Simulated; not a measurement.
Consider the isomerisation: `CO[SiH2]CO` → `C[SiH2]C(O)O`.

Calculated with an electronic-structure code (gas phase, PBE0-D4/def2-TZVP geometries, no zero-point term in ΔE). CCSD(T)/CBS is the MP2 limit (def2-TZVPP, def2-QZVPP) plus CCSD(T) − MP2 in def2-TZVPP, frozen cores. DFT in def2-TZVPP. Each species was taken in one conformer, which may not be the lowest.

```tsv
level	ΔE (kJ/mol)
PBE0	36.6
MP2/def2-TZVPP	45.1
SCS-MP2/def2-TZVPP	50.5
MP2/CBS(def2)	45.6
```

(1) What does CCSD(T)/CBS give? (Best estimate.)

Largest T1 diagnostic among the species: 0.011.

## Answers

(1) Computed: +44.7 kJ/mol. The listed levels differ from it by -8.1, 0.4, 5.8, 0.9 kJ/mol.

From PBE to PBE0 (25 % exact exchange), in def2-TZVPP and without D4, ΔE moves by +4.1 kJ/mol. In def2-TZVPP, CCSD(T) changes the Hartree–Fock value by −18.1 kJ/mol (the triples alone add −2.8 kJ/mol) and MP2 changes it by −17.2 kJ/mol.

CCSD(T)/CBS has its own doubt, a few kJ/mol and more with outer-core shells, so smaller differences from it don't rank the levels.

Wall times of runs on species here (13 atoms): PBE0-D4/def2-TZVPP single point (2 runs), 2.5 to 2.7 s each; CCSD(T)/def2-TZVPP single point (2 runs), 2 to 3.2 min each. They ran on 4 threads of Arm Neoverse V2 or Intel Xeon Platinum 8488C. The hosts were shared, so the times are rough. The program was a development build.
